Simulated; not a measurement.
Consider the formal exchange of groups at a C–C bond: `CC#CC(F)F` + `F/C=C/F` → `F/C=C(\F)C(F)F` + `C#CC`.

Computed with an electronic-structure code on PBE0-D4/def2-TZVP structures; ΔE is electronic, products minus reactants. CCSD(T)/CBS adds triple-zeta CCSD(T) − MP2 to the extrapolated MP2 energy (def2 sets, frozen cores). This one scheme is used for every species. Double bonds are as drawn, so ΔE can hold a change between cis and trans. DFT in def2-TZVPP. B3LYP here is the variant with VWN-RPA as its local correlation; programs differ in this. HSE06 is defined as in plane-wave codes. Each species was taken in one conformer, which may not be the lowest.

| level | ΔE (kcal/mol) | difference from CCSD(T)/CBS |
| --- | --- | --- |
| PBE-D4 | 0.0 | 1.6 |
| BLYP-D4 | 0.1 | 1.7 |
| r2SCAN-D4 | -1.3 | 0.3 |
| B97M-V | -1.2 | 0.4 |
| PBE0-D4 | -0.6 | 1.0 |
| B3LYP-D4 | -0.4 | 1.2 |
| r2SCANh-D4 | -1.4 | 0.2 |
| r2SCAN0-D4 | -1.5 | 0.1 |
| HSE06-D4 | -0.6 | 1.0 |
| BHLYP-D4 | -1.1 | 0.5 |
| CAM-B3LYP-D4 | -1.0 | 0.6 |
| ωB97X-V | -1.5 | 0.1 |
| ωB97M-V | -1.6 | 0.0 |
| B2PLYP | -0.4 | 1.2 |
| PBE-QIDH | -1.0 | 0.6 |
| PBE | 0.4 | 2.0 |
| revPBE | 1.1 | 2.7 |
| BLYP | 1.0 | 2.6 |
| r2SCAN | -1.3 | 0.3 |
| PBE0 | -0.3 | 1.3 |
| B3LYP | 0.3 | 1.9 |
| r2SCANh | -1.3 | 0.3 |
| r2SCAN0 | -1.4 | 0.2 |
| HSE06 | -0.3 | 1.3 |
| CAM-B3LYP | -0.7 | 0.9 |
| LC-ωPBE | -0.9 | 0.7 |
| RPA@PBE/def2-TZVPP | -1.4 | 0.2 |
| HF/def2-SVP | 0.1 | 1.7 |
| MP2/def2-SVP | -0.3 | 1.3 |
| CCSD/def2-SVP | -0.5 | 1.1 |
| CCSD(T)/def2-SVP | -0.5 | 1.1 |
| HF/def2-TZVPP | -1.2 | 0.4 |
| MP2/def2-TZVPP | -0.9 | 0.7 |
| SCS-MP2/def2-TZVPP | -0.7 | 0.9 |
| CCSD/def2-TZVPP | -1.4 | 0.2 |
| CCSD(T)/def2-TZVPP | -1.4 | 0.2 |
| HF/def2-QZVPP | -1.3 | 0.3 |
| MP2/def2-QZVPP | -1.1 | 0.5 |
| SCS-MP2/def2-QZVPP | -0.9 | 0.7 |
| MP2/CBS(def2) | -1.2 | 0.4 |
| CCSD(T)/CBS | -1.6 | 0 |

Largest T1 diagnostic among the species: 0.012.

Leaving LDA and LC-ωPBE aside and taking each functional with its dispersion term where it has one, the values spread over 1.7 kcal/mol, from ωB97M-V to BLYP-D4. LDA lies −1.6 kcal/mol from PBE without D4. From BLYP to BHLYP (50 % exact exchange), in def2-TZVPP and without D4, ΔE moves by −1.7 kcal/mol. At CCSD(T), def2-SVP lies +1.1 kcal/mol from the extrapolated value and def2-TZVPP +0.2 kcal/mol.

CCSD(T)/CBS has its own doubt, a few kJ/mol and more with outer-core shells, so smaller differences from it don't rank the levels.

Wall times of runs on species here (6 to 10 atoms): BLYP-D4/def2-TZVPP single point (4 runs), 0.5 to 2.1 s each; PBE0-D4/def2-TZVPP single point (4 runs), 0.65 to 2.8 s each; r2SCAN-D4/def2-TZVPP single point (4 runs), 0.95 to 4.3 s each; CCSD(T)/def2-SVP single point (4 runs), 0.45 to 11 s each; PBE0-D4/def2-TZVP relaxation (4 runs), 4.5 to 31 s each; CCSD(T)/def2-TZVPP single point (4 runs), 7 s to 5.1 min each. They ran on 4 threads of various AMD EPYC, Arm Neoverse and Intel Xeon processors. The hosts were shared, and the program was a development build.
